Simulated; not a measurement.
Reaction (formal exchange of groups at the Si–C bond): `C[Si](Cl)(Cl)I` + `CCCCO` → `Cl[SiH](Cl)I` + `CCCCCO`

Computed with an electronic-structure code on PBE0-D4/def2-TZVP structures; ΔE is electronic, products minus reactants. CBS: MP2 limit from def2 TZ/QZ plus the TZ coupled-cluster correction, frozen cores. Functionals use def2-TZVPP. HSE06 is defined as in plane-wave codes. def2 core potentials past Kr. For I outer-core shells are correlated without core-valence functions, which leaves a few kJ/mol of doubt a bond. One conformer a species, not always the lowest.

```json
{"level": "PBE0-D4", "ΔE (kJ/mol)": "62.9", "difference from CCSD(T)/CBS": "1.3"}
{"level": "BHLYP-D4", "ΔE (kJ/mol)": "63.1", "difference from CCSD(T)/CBS": "1.5"}
{"level": "ωB97X-V", "ΔE (kJ/mol)": "60.3", "difference from CCSD(T)/CBS": "-1.3"}
{"level": "B2PLYP", "ΔE (kJ/mol)": "61.4", "difference from CCSD(T)/CBS": "-0.2"}
{"level": "HSE06", "ΔE (kJ/mol)": "61.6", "difference from CCSD(T)/CBS": "0.0"}
{"level": "CAM-B3LYP", "ΔE (kJ/mol)": "59.5", "difference from CCSD(T)/CBS": "-2.1"}
{"level": "LC-ωPBE", "ΔE (kJ/mol)": "62.9", "difference from CCSD(T)/CBS": "1.3"}
{"level": "RPA@PBE/def2-TZVPP", "ΔE (kJ/mol)": "55.0", "difference from CCSD(T)/CBS": "-6.6"}
{"level": "HF/def2-TZVPP", "ΔE (kJ/mol)": "57.5", "difference from CCSD(T)/CBS": "-4.1"}
{"level": "MP2/CBS(def2)", "ΔE (kJ/mol)": "65.9", "difference from CCSD(T)/CBS": "4.3"}
{"level": "CCSD(T)/CBS", "ΔE (kJ/mol)": "61.6", "difference from CCSD(T)/CBS": "0"}
```

Largest T1 diagnostic among the species: 0.009.

At CCSD(T), def2-SVP lies −14.6 kJ/mol from the extrapolated value and def2-TZVPP −1.6 kJ/mol. Leaving LDA and LC-ωPBE aside and taking each functional with its dispersion term where it has one, the values, not all of them listed here, spread over 5.0 kJ/mol, from ωB97X-V to B97M-V.

CCSD(T)/CBS has its own doubt, a few kJ/mol and more with outer-core shells, so smaller differences from it don't rank the levels.

Wall-clock times of runs on species here (5 to 18 atoms): CCSD(T)/def2-SVP single point (4 runs), 2.8 to 11 s each on 2 to 4 threads, plus one NVIDIA H100 GPU for one of the runs; PBE0-D4/def2-TZVP vibrational analysis (3 runs), 73 s to 3.7 min each on 2 to 4 threads. They ran on various AMD EPYC, Arm Neoverse and Intel Xeon processors (where recorded). Some hosts and some GPUs were shared, and the program was a development build.
